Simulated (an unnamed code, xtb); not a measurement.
One start relaxed at several levels (xtb for GFN2-xTB, else the unnamed code in def2-TZVP; the unnamed code runs unrestricted): Cl5Si2 (intended: SMILES Cl[Si](Cl)[Si](Cl)(Cl)Cl), torsions set: Cl1-Si2-Si4-Cl5 = 90 deg.

```xyz
7

Cl     1.4471     0.6043    -2.3234
Si    -0.2760     0.6560    -1.2530
Cl    -0.6875     2.6121    -0.8898
Si    -0.1308    -0.5938     0.6928
Cl     0.5062     0.2193     2.4417
Cl    -1.9744    -1.3572     1.0428
Cl     1.1153    -2.1407     0.2888
```
Charge 0, spin multiplicity 2.

Bonds are judged by distance (1.2 times the sum of covalent radii, 1.32 for bridging hydrogen, 1.5 where pieces are held stiffly; atoms across a flat four-ring of two O, N, S or halogen bridges, and doubly bridged s-block atoms, are not joined).

The multiplicity alone is fixed; the levels may sit in different spatial states.

| level | first stationary point | lowering from it (kcal/mol) | final structure | point group | Cl–Si bonds (Å) | Si–Si bonds (Å) | lowest mode (cm⁻¹) | rough cost (core-s, shared machine) |
|---|---|---|---|---|---|---|---|---|
| GFN2-xTB | very flat minimum (lowest mode 16 cm⁻¹; its symmetry is not resolved) | 0.0 | same bonds | Cs | 2.027 to 2.032 | 2.318 | 16 | - |
| PBE | minimum | 0.0 | same bonds | Cs | 2.055 to 2.070 | 2.372 | 21 | 600 |
| PBE0 | minimum | 0.0 | same bonds | Cs | 2.036 to 2.050 | 2.352 | 22 | 2000 |

GFN2-xTB: This xTB method has no spin polarisation; the multiplicity only sets the occupations.
PBE, PBE0: At the end point <S²> = 0.75.
